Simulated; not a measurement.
Species: Al19P19H44 rod of 8 cages (charge 0, multiplicity 1).

Calculation: PBE-D3(BJ)/def2-SVP. No frequencies were computed at this level.

Input:
```yaml
crystal:
  periodic: [false, false, false]
  atoms:
    - { symbol: Al, position_ang: [-2.042815, 0.673526, -0.674601] }
    - { symbol: P, position_ang: [-3.406622, -0.673593, 0.676723] }
    - { symbol: P, position_ang: [-0.705755, -0.689748, -2.072937] }
    - { symbol: P, position_ang: [-0.658482, 2.026224, 0.677882] }
    - { symbol: Al, position_ang: [-4.756571, -2.020003, -0.628879] }
    - { symbol: Al, position_ang: [-2.054034, -2.069276, -3.404089] }
    - { symbol: Al, position_ang: [-2.020969, -2.055295, 2.063089] }
    - { symbol: Al, position_ang: [0.702689, -2.084861, -0.653974] }
    - { symbol: Al, position_ang: [0.667109, 0.68724, -3.421425] }
    - { symbol: Al, position_ang: [0.671747, 0.699944, 2.062613] }
    - { symbol: Al, position_ang: [0.708864, 3.418971, -0.664924] }
    - { symbol: P, position_ang: [-3.420695, -3.380627, -2.038201] }
    - { symbol: P, position_ang: [-0.692252, -3.413023, 0.730942] }
    - { symbol: P, position_ang: [-0.681517, -0.668121, 3.378055] }
    - { symbol: P, position_ang: [2.044139, -0.692477, 0.698477] }
    - { symbol: P, position_ang: [2.085671, 2.050764, -2.028329] }
    - { symbol: Al, position_ang: [-2.040371, -4.767973, -0.682554] }
    - { symbol: Al, position_ang: [3.415642, 0.704747, -0.661948] }
    - { symbol: P, position_ang: [-6.122965, -3.427094, 0.71217] }
    - { symbol: P, position_ang: [-3.438676, -3.409579, 3.434475] }
    - { symbol: P, position_ang: [2.049833, 2.045444, 3.409947] }
    - { symbol: P, position_ang: [2.045064, 4.784845, 0.673411] }
    - { symbol: Al, position_ang: [-4.76088, -4.771358, -3.397187] }
    - { symbol: Al, position_ang: [-4.767246, -4.759348, 2.082453] }
    - { symbol: Al, position_ang: [3.4169, 3.402065, -3.408281] }
    - { symbol: Al, position_ang: [3.438449, 3.394621, 2.056044] }
    - { symbol: P, position_ang: [-3.394528, -6.149633, 0.697673] }
    - { symbol: P, position_ang: [4.787148, 2.042492, 0.709587] }
    - { symbol: Al, position_ang: [-7.529791, -4.778338, -0.689146] }
    - { symbol: Al, position_ang: [3.422108, 6.150645, -0.664763] }
    - { symbol: P, position_ang: [-6.123321, -6.150602, -2.041588] }
    - { symbol: P, position_ang: [4.784589, 4.792749, -2.024045] }
    - { symbol: Al, position_ang: [-4.786182, -7.472774, -0.66045] }
    - { symbol: Al, position_ang: [6.146768, 3.402655, -0.649497] }
    - { symbol: P, position_ang: [4.81043, 4.789908, 3.436414] }
    - { symbol: P, position_ang: [4.794217, 7.515967, 0.709794] }
    - { symbol: Al, position_ang: [6.164377, 6.149173, 2.031383] }
    - { symbol: P, position_ang: [7.497227, 4.758049, 0.659363] }
    - { symbol: H, position_ang: [-2.950625, 1.56567, -1.575929] }
    - { symbol: H, position_ang: [-4.245378, 0.163068, 1.510073] }
    - { symbol: H, position_ang: [-1.552951, 2.874182, 1.507209] }
    - { symbol: H, position_ang: [-5.683207, -1.128574, -1.544254] }
    - { symbol: H, position_ang: [-1.160433, -2.950931, -4.289262] }
    - { symbol: H, position_ang: [-2.962175, -1.161082, -4.323695] }
    - { symbol: H, position_ang: [1.592922, -2.952177, -1.573277] }
    - { symbol: H, position_ang: [1.544611, -0.237488, -4.304639] }
    - { symbol: H, position_ang: [-0.225097, 1.615074, -4.267891] }
    - { symbol: H, position_ang: [-0.199768, 4.308063, -1.542106] }
    - { symbol: H, position_ang: [0.129223, -4.236867, 1.533781] }
    - { symbol: H, position_ang: [-1.529778, 0.148473, 4.226147] }
    - { symbol: H, position_ang: [0.102534, -1.509809, 4.250571] }
    - { symbol: H, position_ang: [2.820155, -1.477619, 1.501183] }
    - { symbol: H, position_ang: [-1.1314, -5.666561, -1.583083] }
    - { symbol: H, position_ang: [4.344077, -0.211051, -1.55952] }
    - { symbol: H, position_ang: [-6.969162, -2.572962, 1.48213] }
    - { symbol: H, position_ang: [-4.189802, -2.583016, 4.193344] }
    - { symbol: H, position_ang: [-2.614914, -4.234696, 4.276444] }
    - { symbol: H, position_ang: [1.203168, 2.859348, 4.262693] }
    - { symbol: H, position_ang: [2.861661, 1.196713, 4.243085] }
    - { symbol: H, position_ang: [1.234458, 5.605463, 1.50143] }
    - { symbol: H, position_ang: [-3.867138, -5.670797, -4.281921] }
    - { symbol: H, position_ang: [-5.681335, -3.85849, -4.27743] }
    - { symbol: H, position_ang: [-5.692031, -5.649989, 2.960912] }
    - { symbol: H, position_ang: [4.325637, 2.499338, -4.261356] }
    - { symbol: H, position_ang: [2.516165, 4.289254, -4.305338] }
    - { symbol: H, position_ang: [-2.606689, -6.960985, 1.555566] }
    - { symbol: H, position_ang: [5.615575, 1.261992, 1.512552] }
    - { symbol: H, position_ang: [-8.420924, -3.913503, -1.572568] }
    - { symbol: H, position_ang: [-8.416955, -5.681626, 0.217239] }
    - { symbol: H, position_ang: [2.513071, 7.032987, -1.551586] }
    - { symbol: H, position_ang: [-6.942103, -6.961728, -2.880143] }
    - { symbol: H, position_ang: [5.602569, 5.604256, -2.831506] }
    - { symbol: H, position_ang: [-3.893602, -8.427749, -1.554842] }
    - { symbol: H, position_ang: [-5.733722, -8.411951, 0.253274] }
    - { symbol: H, position_ang: [7.029068, 2.539114, -1.580887] }
    - { symbol: H, position_ang: [3.956783, 5.560217, 4.230777] }
    - { symbol: H, position_ang: [5.614175, 3.992207, 4.227179] }
    - { symbol: H, position_ang: [3.976357, 8.324995, 1.522697] }
    - { symbol: H, position_ang: [5.596203, 8.292182, -0.143507] }
    - { symbol: H, position_ang: [7.036356, 7.055712, 2.970323] }
    - { symbol: H, position_ang: [8.329686, 3.943213, 1.537075] }
    - { symbol: H, position_ang: [8.313273, 5.599926, -0.151222] }
basis:
  gaussian: { orbitals: def2-svp }
hamiltonian:
  xc: pbe
  dispersion: d3bj
relax:
  max_steps: 150
  f_tol: 0.02
scf:
  lower_state_search: "off"
```

Output:

```
[...]
10152 factors; their error is unknown
mean field evaluation 32: about -302325.1038 eV, gradient 2.4e-3 eV
mean field -302325.10375468 eV, -11110.2426396691 hartree, gradient 2.7e-6 eV, S^2 0.000000; 0 other end points of the search recorded, 0 dependent functions left out
reference -302325.10390881 eV, -11110.2426453334 hartree; 288, 288 occupied and 616, 616 virtual orbitals, 10152 factors
relax step   3: F+E_penalty+E_count = -302331.37621291 eV  Δ(F+E_penalty+E_count) = -4.183e-1 eV  max|allowed force component| = 1.385e-1 eV/Å  Δτ_max = 0.1996 Å  (20 SCF iters, accepted)
these checks for a lower state are left out or cut short: stability, starts, cluster_reference, orbital_swaps, neighbouring_geometries, increment
10152 factors; their error is unknown
mean field -302325.15296893 eV, -11110.2444482593 hartree, gradient 4.7e-6 eV, S^2 0.000000; 0 other end points of the search recorded, 0 dependent functions left out
reference -302325.15312336 eV, -11110.2444539347 hartree; 288, 288 occupied and 616, 616 virtual orbitals, 10152 factors
relax step   4: F+E_penalty+E_count = -302331.40660773 eV  Δ(F+E_penalty+E_count) = -3.039e-2 eV  max|allowed force component| = 4.204e-2 eV/Å  Δτ_max = 0.0683 Å  (20 SCF iters, accepted)
these checks for a lower state are left out or cut short: stability, starts, cluster_reference, orbital_swaps, neighbouring_geometries, increment
10152 factors; their error is unknown
mean field -302325.14648313 eV, -11110.2442099107 hartree, gradient 4.3e-6 eV, S^2 0.000000; 0 other end points of the search recorded, 0 dependent functions left out
reference -302325.14663748 eV, -11110.2442155829 hartree; 288, 288 occupied and 616, 616 virtual orbitals, 10152 factors
relax step   5: F+E_penalty+E_count = -302331.40792796 eV  Δ(F+E_penalty+E_count) = -1.320e-3 eV  max|allowed force component| = 9.554e-2 eV/Å  Δτ_max = 0.0578 Å  (20 SCF iters, accepted)
these checks for a lower state are left out or cut short: stability, starts, cluster_reference, orbital_swaps, neighbouring_geometries, increment
10152 factors; their error is unknown
mean field -302325.16349730 eV, -11110.2448351699 hartree, gradient 4.1e-6 eV, S^2 0.000000; 0 other end points of the search recorded, 0 dependent functions left out
reference -302325.16365163 eV, -11110.2448408412 hartree; 288, 288 occupied and 616, 616 virtual orbitals, 10152 factors
relax step   6: F+E_penalty+E_count = -302331.41889191 eV  Δ(F+E_penalty+E_count) = -1.096e-2 eV  max|allowed force component| = 3.656e-2 eV/Å  Δτ_max = 0.0366 Å  (21 SCF iters, accepted)
these checks for a lower state are left out or cut short: stability, starts, cluster_reference, orbital_swaps, neighbouring_geometries, increment
10152 factors; their error is unknown
mean field -302325.16357129 eV, -11110.2448378890 hartree, gradient 4.0e-6 eV, S^2 0.000000; 0 other end points of the search recorded, 0 dependent functions left out
reference -302325.16372556 eV, -11110.2448435584 hartree; 288, 288 occupied and 616, 616 virtual orbitals, 10152 factors
relax step   7: F+E_penalty+E_count = -302331.42161649 eV  Δ(F+E_penalty+E_count) = -2.725e-3 eV  max|allowed force component| = 1.730e-2 eV/Å  Δτ_max = 0.0232 Å  (21 SCF iters, accepted)
these checks for a lower state are left out or cut short: stability, starts, cluster_reference, orbital_swaps, neighbouring_geometries, increment
10152 factors; their error is unknown
mean field evaluation 64: about -302325.5588 eV, gradient 6.4e-3 eV
mean field -302325.16129060 eV, -11110.2447540751 hartree, gradient 3.6e-6 eV, S^2 0.000000; 0 other end points of the search recorded, 0 dependent functions left out
reference -302325.16144479 eV, -11110.2447597415 hartree; 288, 288 occupied and 616, 616 virtual orbitals, 10152 factors
relax step   8: F+E_penalty+E_count = -302331.42333563 eV  Δ(F+E_penalty+E_count) = -1.719e-3 eV  max|allowed force component| = 1.649e-2 eV/Å  Δτ_max = 0.0279 Å  (21 SCF iters, accepted)
these checks for a lower state are left out or cut short: stability, starts, cluster_reference, orbital_swaps, neighbouring_geometries, increment
10152 factors; their error is unknown
mean field -302325.15934875 eV, -11110.2446827135 hartree, gradient 2.9e-6 eV, S^2 0.000000; 0 other end points of the search recorded, 0 dependent functions left out
reference -302325.15950282 eV, -11110.2446883753 hartree; 288, 288 occupied and 616, 616 virtual orbitals, 10152 factors
relax step   9: F+E_penalty+E_count = -302331.42450854 eV  Δ(F+E_penalty+E_count) = -1.173e-3 eV  max|allowed force component| = 1.426e-2 eV/Å  Δτ_max = 0.0422 Å  (21 SCF iters, accepted)
these checks for a lower state are left out or cut short: stability, starts, cluster_reference, orbital_swaps, neighbouring_geometries, increment
10152 factors; their error is unknown
mean field -302325.15918040 eV, -11110.2446765266 hartree, gradient 2.7e-6 eV, S^2 0.000000; 0 other end points of the search recorded, 0 dependent functions left out
reference -302325.15933440 eV, -11110.2446821859 hartree; 288, 288 occupied and 616, 616 virtual orbitals, 10152 factors
relax step  10: F+E_penalty+E_count = -302331.42513977 eV  Δ(F+E_penalty+E_count) = -6.312e-4 eV  max|allowed force component| = 1.174e-2 eV/Å  Δτ_max = 0.0244 Å  (21 SCF iters, accepted)
Total energy: -302331.42529376 eV, -11110.4749519455 hartree
Atom 0 at    -2.186835     0.685751    -0.845259 Å, force     0.002662    -0.000297    -0.003327 eV/Å
Atom 1 at    -3.479707    -0.728062     0.599414 Å, force     0.000094     0.000527     0.004888 eV/Å
Atom 2 at    -0.644048    -0.648213    -1.979296 Å, force     0.006532     0.005919    -0.004267 eV/Å
Atom 3 at    -0.701634     2.060743     0.585379 Å, force     0.000686    -0.000021     0.005289 eV/Å
Atom 4 at    -4.981570    -2.134869    -0.779335 Å, force    -0.000618     0.002439     0.000254 eV/Å
Atom 5 at    -2.054548    -2.082835    -3.445728 Å, force    -0.008427    -0.006794    -0.003788 eV/Å
Atom 6 at    -2.174694    -2.170749     1.880438 Å, force    -0.003255    -0.002304     0.003317 eV/Å
Atom 7 at     0.688274    -2.186528    -0.837518 Å, force     0.003030     0.002580    -0.003972 eV/Å
Atom 8 at     0.670170     0.719843    -3.457386 Å, force    -0.003647    -0.008562    -0.003837 eV/Å
Atom 9 at     0.630267     0.639817     1.861667 Å, force    -0.001254    -0.003778    -0.001335 eV/Å
Atom 10 at     0.606845     3.472083    -0.851265 Å, force     0.004132    -0.000425    -0.005858 eV/Å
Atom 11 at    -3.418968    -3.417251    -1.965029 Å, force     0.002617     0.003402    -0.003827 eV/Å
Atom 12 at    -0.732160    -3.478496     0.601859 Å, force    -0.000612    -0.001948     0.002098 eV/Å
Atom 13 at    -0.745610    -0.733929     3.255072 Å, force     0.001088     0.000941     0.002904 eV/Å
Atom 14 at     2.055746    -0.700628     0.599709 Å, force    -0.004700     0.003922     0.001120 eV/Å
Atom 15 at     2.135778     2.122362    -1.983565 Å, force     0.003287     0.001405    -0.005598 eV/Å
Atom 16 at    -2.141922    -4.981017    -0.775116 Å, force     0.002866     0.002872     0.001677 eV/Å
Atom 17 at     3.475983     0.594509    -0.839190 Å, force    -0.003004     0.001955    -0.002658 eV/Å
Atom 18 at    -6.210677    -3.559645     0.695204 Å, force    -0.002719     0.006714     0.001184 eV/Å
Atom 19 at    -3.517965    -3.509015     3.312067 Å, force     0.005067    -0.002646    -0.001815 eV/Å
Atom 20 at     2.044660     2.048329     3.265676 Å, force     0.000373     0.002713     0.001995 eV/Å
Atom 21 at     2.089340     4.822616     0.612861 Å, force     0.003991     0.004009     0.006812 eV/Å
Atom 22 at    -4.791216    -4.790087    -3.472453 Å, force    -0.006141    -0.005542    -0.001612 eV/Å
Atom 23 at    -5.060218    -5.048369     2.120044 Å, force    -0.004145    -0.004424    -0.000287 eV/Å
Atom 24 at     3.412258     3.371381    -3.581019 Å, force    -0.007023    -0.001925     0.001169 eV/Å
Atom 25 at     3.453509     3.448480     1.920930 Å, force    -0.000577     0.002971    -0.000718 eV/Å
Atom 26 at    -3.569949    -6.204198     0.701129 Å, force     0.005215    -0.002220     0.001588 eV/Å
Atom 27 at     4.828799     2.084185     0.613917 Å, force    -0.000901     0.003190     0.004832 eV/Å
Atom 28 at    -7.786494    -4.930572    -0.632513 Å, force     0.001758    -0.000380     0.003114 eV/Å
Atom 29 at     3.385070     6.257479    -0.798748 Å, force     0.000282    -0.002834    -0.000297 eV/Å
Atom 30 at    -6.104433    -6.099518    -1.899373 Å, force     0.000307     0.001526    -0.006048 eV/Å
Atom 31 at     4.777412     4.777714    -2.002274 Å, force     0.002442     0.003778     0.002614 eV/Å
Atom 32 at    -4.944294    -7.780191    -0.622889 Å, force     0.000020     0.001006     0.002935 eV/Å
Atom 33 at     6.257733     3.382977    -0.802012 Å, force     0.000437     0.003212     0.000858 eV/Å
Atom 34 at     4.828720     4.822801     3.367799 Å, force    -0.001271     0.004423     0.001546 eV/Å
Atom 35 at     4.858346     7.459748     0.778102 Å, force    -0.002522     0.002289     0.000229 eV/Å
Atom 36 at     6.366895     6.362366     2.292159 Å, force    -0.005325    -0.011741    -0.001055 eV/Å
Atom 37 at     7.461113     4.851736     0.778324 Å, force     0.008719    -0.001162    -0.003215 eV/Å
Atom 38 at    -3.075074     1.754567    -1.626573 Å, force    -0.000880    -0.000824     0.002567 eV/Å
Atom 39 at    -4.187793     0.087161     1.546064 Å, force     0.000281    -0.000984    -0.003034 eV/Å
Atom 40 at    -1.395870     2.889334     1.531305 Å, force     0.001209    -0.000132    -0.003549 eV/Å
Atom 41 at    -5.908849    -1.086941    -1.548345 Å, force     0.001764    -0.001847     0.001635 eV/Å
Atom 42 at    -0.984156    -3.035133    -4.173316 Å, force    -0.002341     0.000123     0.002122 eV/Å
Atom 43 at    -2.983684    -1.028020    -4.223882 Å, force     0.002028    -0.004468     0.000564 eV/Å
Atom 44 at     1.763867    -3.072361    -1.612558 Å, force    -0.001174    -0.000214     0.002010 eV/Å
Atom 45 at     1.740524    -0.172319    -4.254722 Å, force    -0.004939     0.003532    -0.001932 eV/Å
Atom 46 at    -0.264643     1.833731    -4.139813 Å, force     0.000128    -0.000379     0.003826 eV/Å
Atom 47 at    -0.255742     4.563920    -1.627048 Å, force     0.000214     0.001026     0.002412 eV/Å
Atom 48 at     0.080425    -4.186470     1.550896 Å, force    -0.000236     0.000909    -0.003201 eV/Å
Atom 49 at    -1.460589     0.098869     4.173903 Å, force     0.001337    -0.001054    -0.002026 eV/Å
Atom 50 at     0.087076    -1.441791     4.179544 Å, force    -0.000980     0.001334    -0.001584 eV/Å
Atom 51 at     2.877808    -1.393792     1.551548 Å, force     0.001778    -0.002355     0.001154 eV/Å
Atom 52 at    -1.095213    -5.912180    -1.540681 Å, force    -0.001036     0.000411     0.000997 eV/Å
Atom 53 at     4.561902    -0.280400    -1.609578 Å, force     0.001625    -0.000638     0.002152 eV/Å
Atom 54 at    -6.995767    -2.722545     1.555744 Å, force     0.001710    -0.002365    -0.001472 eV/Å
Atom 55 at    -4.157546    -2.614548     4.230516 Å, force    -0.001308     0.001609     0.002568 eV/Å
Atom 56 at    -2.626625    -4.151498     4.232062 Å, force    -0.002806     0.002133    -0.002322 eV/Å
Atom 57 at     1.315058     2.864410     4.187393 Å, force     0.001640    -0.000872    -0.001567 eV/Å
Atom 58 at     2.854481     1.313327     4.188510 Å, force    -0.001550     0.000174    -0.001581 eV/Å
Atom 59 at     1.394971     5.670129     1.541581 Å, force    -0.001952    -0.002013    -0.000968 eV/Å
Atom 60 at    -3.783538    -5.767863    -4.258155 Å, force    -0.002125     0.001559     0.000953 eV/Å
Atom 61 at    -5.768270    -3.783197    -4.259985 Å, force     0.001751    -0.002069     0.001032 eV/Å
Atom 62 at    -5.831544    -5.815346     3.288819 Å, force     0.001381     0.001061    -0.002935 eV/Å
Atom 63 at     4.539900     2.465148    -4.269034 Å, force     0.002893     0.000760     0.002451 eV/Å
Atom 64 at     2.517509     4.470257    -4.326864 Å, force     0.001532     0.001158    -0.000859 eV/Å
Atom 65 at    -2.735905    -6.988654     1.565133 Å, force    -0.002061     0.000941    -0.001276 eV/Å
Atom 66 at     5.678909     1.394976     1.544085 Å, force    -0.000298    -0.002583    -0.002191 eV/Å
Atom 67 at    -8.636685    -3.896424    -1.522899 Å, force     0.000530    -0.001575     0.000541 eV/Å
Atom 68 at    -8.520682    -5.888406     0.434530 Å, force     0.001088     0.000990    -0.000206 eV/Å
Atom 69 at     2.578006     7.393419    -1.566955 Å, force     0.001521    -0.002154     0.001434 eV/Å
Atom 70 at    -6.913234    -6.908940    -2.768363 Å, force    -0.000417    -0.000612     0.001697 eV/Å
Atom 71 at     5.643187     5.642662    -2.752890 Å, force     0.003592     0.000647    -0.002383 eV/Å
Atom 72 at    -3.912789    -8.639691    -1.507394 Å, force    -0.001472     0.000923     0.000841 eV/Å
Atom 73 at    -5.907896    -8.504480     0.445760 Å, force     0.001462     0.000505     0.000242 eV/Å
Atom 74 at     7.392471     2.577225    -1.573286 Å, force    -0.002027     0.002186     0.002492 eV/Å
Atom 75 at     4.024777     5.559135     4.294292 Å, force    -0.000446    -0.004155     0.000907 eV/Å
Atom 76 at     5.561576     4.018293     4.296688 Å, force    -0.000235     0.004449    -0.001837 eV/Å
Atom 77 at     4.127124     8.414302     1.556018 Å, force     0.000923    -0.000998    -0.001902 eV/Å
Atom 78 at     5.678730     8.381292     0.051374 Å, force    -0.001497    -0.000393     0.004050 eV/Å
Atom 79 at     7.243020     7.237887     3.289408 Å, force     0.001146     0.001264    -0.000113 eV/Å
Atom 80 at     8.413842     4.116527     1.554869 Å, force    -0.002171     0.003937    -0.000467 eV/Å
Atom 81 at     8.384792     5.671782     0.053918 Å, force     0.000956    -0.003736     0.001852 eV/Å
Dipole moment:     6.447154     6.448692     6.126891 e Å
Checks for a lower state left out: stability, starts, cluster_reference, orbital_swaps, neighbouring_geometries, increment
```

Cost: roughly 40 core-minutes.
